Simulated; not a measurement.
# Predicting a hybrid from its neighbours: C3H2F4 ((1e)-1,3,3,3-tetrafluoro-1-propene)

C3H2F4 has 9 atoms, charge 0, and is taken as a singlet. SMILES: `F/C=C/C(F)(F)F`. Geometry: relaxed at PBE0-D4/def2-TZVP.

The electronic atomisation energy y, in eV, basis 6-31G(d); a is the functional's share of exact exchange. Programs: an electronic-structure code.

| functional | program | a | y (eV) |
| --- | --- | --- | --- |
| BLYP | unnamed code | 0 | 40.27 |
| PBE | unnamed code | 0 | 42.05 |
| B3LYP | unnamed code | 0.2 | ? |
| r2SCAN0 | unnamed code | 0.25 | 38.87 |
| PBE0 | unnamed code | 0.25 | 40.25 |
| BHLYP | unnamed code | 0.5 | 37.45 |

Question: Fit y = c + s·a to the known rows and predict B3LYP.

Answer: 
1. Means of the 5 rows: a = 0.2000, y = 39.778.
2. Σ(Δa)² = 0.175, Σ(Δa·Δy) = -1.273, so the slope is -1.273/0.175 = -7.2743.
3. Intercept: 39.778 − (-7.2743) × 0.2000 = 41.233. The largest residual of the fit is 0.96.
4. B3LYP: 41.233 + (-7.2743) × 0.2 = 39.78 eV.

The run gave 39.64 eV, so the prediction is off by +0.14 eV, within the largest residual. The rows mix families of semi-local functionals, which the line can't see.

Run times: 23 timed runs behind this took 0.1 to 21 s of wall time each (median 0.42 s), on one thread of Arm Neoverse V1. Launch command of the longest: `dft run molecule.yaml --threads 1 --pin off --max-ram 3480MiB --events-out events.jsonl --progress --plain --runs-dir runs`. The hosts were shared, and the program was a development build.
